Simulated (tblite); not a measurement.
Species: C4HFNO2 (doublet state).
Cartesian coordinates in Å at the GFN2-xTB level; atoms count from 1:
```xyz
9
C4HFNO2 angstrom
N     -2.3997    1.9288   -0.1917
C     -1.5277    1.1880   -0.1913
C     -0.4928    0.2121   -0.1912
C     -0.6851   -1.0983   -0.1573
F     -1.7999   -1.7783   -0.1174
O      0.7988    0.7284   -0.2300
C      1.7676   -0.1652   -0.2279
O      1.6107   -1.3529   -0.1965
H      2.7417    0.3433   -0.2597
```

All values are computed: GFN2-xTB (tblite) harmonic vibrations without scaling, gas phase. Errors from tens to a few hundred cm⁻¹ against measured bands are possible. One conformer, not necessarily the lowest. Open shells enter through the occupations alone, without spin polarisation, and single modes of such species can be off by tens of per cent.

Harmonic wavenumbers (cm⁻¹): 72.1, 119.1, 178.6, 225.6, 269.3, 309.5, 404.7, 428.4, 563.3, 564.8, 715.5, 851.8, 913.0, 1119.2, 1147.9, 1196.6, 1302.2, 1674.8, 1730.6, 2365.5, 2873.0.

A = 3235, B = 1759, C = 1139 MHz; mass 113.999 u (most abundant isotopes); point group Cs, symmetry number 1; spin multiplicity 2.

What is the zero-point energy?

Half the sum of the wavenumbers: 9513 cm⁻¹ = 27.20 kcal/mol.

Entropy at 500 K, 1 bar (ideal gas, RRHO, classical rotation)?

Translation 42.70, rotation 29.84, vibration 29.67, spin (R ln 2) 1.38: S = 103.6 cal/(mol K).

And Cp and H(500 K) − H(0)?

Cp = 34.15 cal/(mol K), of which vibrations give 26.20 (their classical limit is 21 R = 41.7); H(500 K) − H(0) = 11.54 kcal/mol without the zero-point energy, 7.56 from vibrations.

How do the functions run with temperature in this model?

```tsv
T (K)	S (cal/(mol K))	Cp (cal/(mol K))	H − H(0) (kcal/mol)	G − H(0) (kcal/mol)	ln q(vib)
50	56.9	10.7	0.44	-2.40	0.18
100	65.6	15.0	1.09	-5.48	0.79
298.15	87.9	26.8	5.33	-20.86	4.08
373.15	94.2	29.9	7.46	-27.70	5.32
750	118.6	39.6	20.82	-68.11	10.88
1000	130.4	42.8	31.16	-99.29	13.99
```

q(vib) and H(0) count from the zero-point level.

What must be added to the electronic energy to get the Gibbs energy at 500 K and 1 bar?

ZPE + [H(500 K) − H(0)] − T·S = 27.20 + 11.54 − 51.80 = -13.06 kcal/mol.

Blend soft modes into free rotors: weight 1/[1 + (100 cm⁻¹/ν̃)⁴] for the oscillator and the rest for a rotor with moment μB/(μ + B), μ = h/(8π²ν), B = 10⁻⁴⁴ kg m². What vibrational entropy results?

28.18 cal/(mol K) in place of 29.67, which changes −T·S at 500 K by +0.74 kcal/mol.

Which modes carry the vibrational entropy at 500 K?

72.1 cm⁻¹: 5.12; 119.1 cm⁻¹: 4.12; 178.6 cm⁻¹: 3.33; 225.6 cm⁻¹: 2.88; 269.3 cm⁻¹: 2.54; 309.5 cm⁻¹: 2.28 cal/(mol K); the other 15 give 9.40 together.

Hindered rotation and anharmonicity are outside this model. Other conformers, if any are populated, would add a mixing term that is left out.

The GFN2-xTB harmonic vibrations run behind this (9 atoms in its input) took 0.11 s of wall time on one thread of AMD EPYC 9B45. The host was shared, so the time is rough.
